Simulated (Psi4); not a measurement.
C$_{4}$H$_{16}$Al$_{2}$N$_{2}$, charge +1, doublet, at a GFN2-xTB geometry of the parent state (such geometries of metal compounds can be far from the true shape) (a state made from the parent by changing its charge; the spin is typed, not shown lowest); BLYP/STO-3G (Psi4 1.11).

Psi4 was given this input:
```
memory 2 GB

molecule mol {
1 2
  Al    1.419994   -0.022613   -0.000459
  Al   -1.419994    0.022614    0.001247
  N     0.021838    1.370920    0.008562
  H     0.031255    1.992690   -0.797275
  H     0.031991    1.977680    0.825875
  C     2.299819   -0.034306    1.783849
  H     2.934029   -0.915617    1.921278
  H     1.603138   -0.022114    2.628962
  H     2.961775    0.826718    1.919014
  C     2.272138   -0.038518   -1.797930
  H     2.903808   -0.920217   -1.944207
  H     2.931556    0.822237   -1.946470
  H     1.560884   -0.028274   -2.630797
  N    -0.021825   -1.370893    0.012124
  H    -0.032243   -1.994739   -0.792095
  H    -0.030962   -1.975544    0.831010
  C    -2.297601    0.038909    1.786610
  H    -2.959387   -0.821763    1.924817
  H    -2.931641    0.920573    1.922554
  H    -1.599871    0.028895    2.630885
  C    -2.274369    0.033886   -1.795199
  H    -2.933971   -0.827248   -1.940701
  H    -1.564151    0.021493   -2.628920
  H    -2.906223    0.915206   -1.942964
}

set basis sto-3g
set reference uks

energy('blyp')
print_variables()
```

The log (banner, timings and long lists left out):

```
   => Loading Basis Set <=

    Name: STO-3G
    Role: ORBITAL
    Keyword: BASIS

         ---------------------------------------------------------
                                   SCF
               by Justin Turney, Rob Parrish, Andy Simmonett
                          and Daniel G. A. Smith
                              UKS Reference
         ---------------------------------------------------------

  ==> Geometry <==

    Molecular point group: c1
    Full point group: C1

    Geometry (in Angstrom), charge = 1, multiplicity = 2:

       Center              X                  Y                   Z               Mass
    ------------   -----------------  -----------------  -----------------  -----------------
         AL           1.419993911439    -0.022613225038    -0.000593886047    26.981538530000
         AL          -1.419994088561     0.022613774962     0.001112113953    26.981538530000
         N            0.021837911439     1.370919774962     0.008427113953    14.003074004430
         H            0.031254911439     1.992689774962    -0.797409886047     1.007825032230
         H            0.031990911439     1.977679774962     0.825740113953     1.007825032230
         C            2.299818911439    -0.034306225038     1.783714113953    12.000000000000
         H            2.934028911439    -0.915617225038     1.921143113953     1.007825032230
         H            1.603137911439    -0.022114225038     2.628827113953     1.007825032230
         H            2.961774911439     0.826717774962     1.918879113953     1.007825032230
         C            2.272137911439    -0.038518225038    -1.798064886047    12.000000000000
         H            2.903807911439    -0.920217225038    -1.944341886047     1.007825032230
         H            2.931555911439     0.822236774962    -1.946604886047     1.007825032230
         H            1.560883911439    -0.028274225038    -2.630931886047     1.007825032230
         N           -0.021825088561    -1.370893225038     0.011989113953    14.003074004430
         H           -0.032243088561    -1.994739225038    -0.792229886047     1.007825032230
         H           -0.030962088561    -1.975544225038     0.830875113953     1.007825032230
         C           -2.297601088561     0.038908774962     1.786475113953    12.000000000000
         H           -2.959387088561    -0.821763225038     1.924682113953     1.007825032230
[...]
   @DF-UKS iter  89:  -746.97365753444853    2.72374e-02   3.02789e-03 DIIS/ADIIS
   @DF-UKS iter  90:  -747.00572017145055   -3.20626e-02   2.34157e-03 DIIS/ADIIS
   @DF-UKS iter  91:  -747.00120072605841    4.51945e-03   2.53600e-03 DIIS/ADIIS
   @DF-UKS iter  92:  -747.02219438233749   -2.09937e-02   1.67129e-03 DIIS/ADIIS
   @DF-UKS iter  93:  -747.01991886295775    2.27552e-03   1.79858e-03 DIIS/ADIIS
   @DF-UKS iter  94:  -747.00956822378714    1.03506e-02   2.35895e-03 DIIS/ADIIS
   @DF-UKS iter  95:  -747.02390645335527   -1.43382e-02   1.60515e-03 DIIS/ADIIS
   @DF-UKS iter  96:  -747.03276521279759   -8.85876e-03   1.00531e-03 DIIS/ADIIS
   @DF-UKS iter  97:  -746.96983080798384    6.29344e-02   2.99428e-03 DIIS/ADIIS
   @DF-UKS iter  98:  -747.03352177942020   -6.36910e-02   9.28829e-04 DIIS/ADIIS
   @DF-UKS iter  99:  -746.97091545872297    6.26063e-02   2.94234e-03 DIIS/ADIIS
   @DF-UKS iter 100:  -746.97145017459161   -5.34716e-04   3.03671e-03 DIIS/ADIIS

PsiException: Could not converge SCF iterations in 100 iterations.

  Failed to converge.

Traceback (most recent call last):
  File "psi4", line 375, in <module>
  File "<string>", line 45, in <module>
  File "site-packages/psi4/driver/driver.py", line 533, in energy
  File "site-packages/psi4/driver/procrouting/proc.py", line 2760, in run_scf
  File "site-packages/psi4/driver/procrouting/proc.py", line 2047, in scf_helper
  File "site-packages/psi4/driver/procrouting/scf_proc/scf_iterator.py", line 93, in scf_compute_energy
  File "site-packages/psi4/driver/procrouting/scf_proc/scf_iterator.py", line 86, in scf_compute_energy
  File "site-packages/psi4/driver/procrouting/scf_proc/scf_iterator.py", line 609, in scf_iterate

psi4.driver.p4util.exceptions.SCFConvergenceError: Could not converge SCF iterations in 100 iterations.

Printing out the relevant lines from the Psithon --> Python processed input file:
      H    -2.906223    0.915206   -1.942964
    ""","mol")
    core.IO.set_default_namespace("mol")
    core.set_global_option("BASIS", "sto-3g")
    core.set_global_option("REFERENCE", "uks")
--> energy('blyp')
    print_variables()

!-------------------------------------------------------!
!                                                       !
!  Could not converge SCF iterations in 100 iterations. !
!                                                       !
!-------------------------------------------------------!
```

The run did not converge; its last values are not results.
